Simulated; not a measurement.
A set of 12 reactions (ligand exchange), with CCSD(T)/CBS values in kJ/mol:

```csv
reaction,ΔE
`BO[SiH2]S[SiH3]` + `OCS` → `BSCO` + `O[SiH2]S[SiH3]`,21.3
`B[SiH]([SiH3])O[SiH3]` + NH₃ → `N[SiH]([SiH3])O[SiH3]` + BH₃,-77.3
`C[O][Cd][OH]` + HCl → `C[O][Cd][Cl]` + H₂O,-118.7
`COB(C)O[SiH3]` + H–F → `CB(F)O[SiH3]` + CH₃OH,-10.6
`[CH3][GaH2]` + `[OH][SbH2]` → `[GaH2][O][SbH2]` + CH₄,-96.4
`[CH3][GaH2]` + NH₃ → `[NH2][GaH2]` + CH₄,-71.5
`C[SiH2]BN` + NH₃ → `NB[SiH2]N` + CH₄,-42.5
`C[Si](C)(C)[GaH2]` + `Cl[Si](Cl)(Cl)[SeH]` → `C[Si](C)(C)[Se][Si](Cl)(Cl)Cl` + `[GaH3]`,-84.0
`BN(C)[SiH2]C` + `PS` → `C[SiH2]SP` + `BNC`,-23.8
`FC[O][SnH3]` + HCl → `[Cl][SnH3]` + `OCF`,-65.4
`C[C](=O)[GeH2][F]` + `OC(F)(F)F` → `[F][GeH2][O]C(F)(F)F` + `CC=O`,-59.4
`CS[SiH]([SiH3])[CH2][InH2]` + NH₃ → `CS[SiH](N)[SiH3]` + `[CH3][InH2]`,9.7
```

Calculated with an electronic-structure code (gas phase, PBE0-D4/def2-TZVP geometries, no zero-point term in ΔE). CCSD(T)/CBS adds triple-zeta CCSD(T) − MP2 to the extrapolated MP2 energy (def2 sets, frozen cores). This one scheme is used for every species. Functionals use def2-TZVPP. Elements past krypton have def2 core potentials. For Cd, Ga, Ge, In, Sb, Se, Sn outer-core shells are correlated without core-valence functions, which leaves a few kJ/mol of doubt a bond. Scalar relativity is left out up to krypton. One conformer a species, not always the lowest. Close contacts that the SMILES don't draw, and that count in the energies: In···S 2.82 Å in `CS[SiH]([SiH3])[CH2][InH2]`.

Question: Give the mean, mean absolute and largest difference (level minus CCSD(T)/CBS, kJ/mol) for: PBE-D4, r2SCAN-D4, ωB97X-V, ωB97M-V, B2PLYP, PBE, r2SCAN, HF/def2-TZVPP, MP2/def2-TZVPP, MP2/def2-QZVPP, SCS-MP2/def2-QZVPP, HF/CBS(def2), MP2/CBS(def2), CCSD/CBS(def2). (An estimate is asked.)

Answer: the program gave:
```tsv
level	mean	mean absolute	largest
PBE-D4	2.3	8.4	19.3
r2SCAN-D4	-1.8	4.6	-9.1
ωB97X-V	-2.4	3.2	-16.9
ωB97M-V	-2.3	3.4	-13.3
B2PLYP	-3.3	5.8	-23.6
PBE	1.8	11.6	21.6
r2SCAN	-2.0	5.6	-12.0
HF/def2-TZVPP	-11.8	17.0	-50.1
MP2/def2-TZVPP	-2.4	4.0	-11.4
MP2/def2-QZVPP	-2.4	3.7	-12.8
SCS-MP2/def2-QZVPP	-3.1	4.8	-10.3
HF/CBS(def2)	-11.9	17.6	-51.2
MP2/CBS(def2)	-2.4	3.8	-13.5
CCSD/CBS(def2)	-1.0	2.8	-7.6
```

The largest T1 diagnostic in the set is 0.017, for `C[O][Cd][OH]` (customary mark 0.02).

CCSD(T)/CBS is a level of theory with its own doubt, and the functionals carry their triple-zeta basis error, so these figures describe this set and don't rank the functionals.

Wall-clock times of runs on species here (2 to 18 atoms): PBE-D4/def2-TZVPP single point (41 runs), 0.2 to 81 s each on 2 to 4 threads, plus one NVIDIA H100 GPU for 6 of the runs; B97M-V/def2-TZVPP single point (34 runs), 0.45 to 18 s each on 2 to 4 threads, plus one NVIDIA H100 GPU for 3 of the runs; MP2/def2-QZVPP single point (30 runs), 4 to 39 s each on 2 to 4 threads, plus one NVIDIA H100 GPU for 7 of the runs; PBE0-D4/def2-TZVP vibrational analysis (31 runs), 0.8 s to 3.4 min each on 2 to 4 threads. They ran on various AMD EPYC, Arm Neoverse and Intel Xeon processors (where recorded). Some hosts and some GPUs were shared with other jobs. The program was a development build.
